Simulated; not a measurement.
Isolated molecules relaxed with PBE0-D4/def2-TZVP; ΔE leaves out vibrations. CCSD(T)/CBS is the MP2 limit (def2-TZVPP, def2-QZVPP) plus CCSD(T) − MP2 in def2-TZVPP, frozen cores. This one scheme is used for every species. DFT in def2-TZVPP. Triplets are unrestricted, without spin–orbit coupling. One conformer a species, not always the lowest.

`O[SiH2]C[SiH2]F` → `[CH2]` (triplet) + `O[SiH2][SiH2]F`  (formal loss of a carbene)

CCSD(T)/CBS gives +5.30 eV.

Problem. Another level gave +5.36 eV. Which?
A. PBE0/def2-TZVPP
B. r2SCAN/def2-TZVPP
C. ωB97X-V/def2-TZVPP
D. PBE0-D4/def2-TZVPP

Solution. C. ωB97X-V 5.36, PBE0 5.12, PBE0-D4 5.19, r2SCAN 5.03 eV.

Largest T1 diagnostic among the species: 0.012.

In def2-TZVPP, CCSD(T) changes the Hartree–Fock value by +1.44 eV (the triples alone add +0.12 eV) and MP2 changes it by +1.66 eV. The D4 term adds +0.12 eV with B3LYP and +0.07 eV with PBE0; it sums over pairs of atoms, weighted by their polarisabilities, and B3LYP, whose exchange is more repulsive, gets the larger term.

CCSD(T)/CBS has its own doubt, a few kJ/mol and more with outer-core shells, so smaller differences from it don't rank the levels.

B3LYP here is the variant with VWN-RPA as its local correlation; programs differ in this.

Wall-clock times of runs on species here (3 to 12 atoms): PBE0-D4/def2-TZVP vibrational analysis, 1.9 s on 2 threads; MP2/def2-QZVPP single point, 25 s on 4 threads. They ran on AMD EPYC 7R13 or Arm Neoverse V1. The hosts were shared, so the times are rough. The program was a development build.
